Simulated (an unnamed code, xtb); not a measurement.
One start, two levels: SiF2(CH3)2, start shape: square pyramidal with the centre at the apex.

```xyz
11

Si     0.8037     0.0001     0.7691
C      0.4743     0.7199    -0.8986
H      0.6742     1.7912    -0.8785
H      1.1219     0.2437    -1.6347
H     -0.5680     0.5503    -1.1686
C     -1.0262    -0.2227     0.6694
H     -1.2622    -0.9514    -0.1061
H     -1.4022    -0.5788     1.6285
H     -1.4961     0.7304     0.4268
F      0.6664    -1.5648     1.3008
F      2.0144    -0.7180    -0.1079
```
Charge 0, spin multiplicity 1.

With GFN2-xTB as run in xtb the first stationary point (minimum) lies 479.5 kJ/mol below the start; the intended bonds are there, in a shape that is tetrahedral; point group C2v.

Task: What does PBE0/def2-TZVP, restricted as run in the unnamed code give from the same start?

Result: The same connectivity: the first stationary point (minimum) lies 700.1 kJ/mol below the start; the intended bonds are there, in a shape that is tetrahedral; point group C2v.
Distances (Å): Si1–C2 1.845, Si1–C6 1.845, Si1–F10 1.596, Si1–F11 1.596, C2–H3 1.093, C2–H4 1.092, C2–H5 1.093, C6–H7 1.093, C6–H8 1.092, C6–H9 1.093; angles (°): C2–Si1–C6 115.9, C2–Si1–F10 108.7, C2–Si1–F11 108.7, C6–Si1–F10 108.7, C6–Si1–F11 108.7, F10–Si1–F11 105.8, Si1–C2–H3 110.9, Si1–C2–H4 110.5, Si1–C2–H5 110.9, H3–C2–H4 108.1, H3–C2–H5 108.2, H4–C2–H5 108.1, Si1–C6–H7 110.9, Si1–C6–H8 110.5 (the first ones only).  Bonds are judged by distance (1.2 times the sum of covalent radii, 1.32 for bridging hydrogen, 1.5 where pieces are held stiffly; atoms across a flat four-ring of two O, N, S or halogen bridges, and doubly bridged s-block atoms, are not joined).
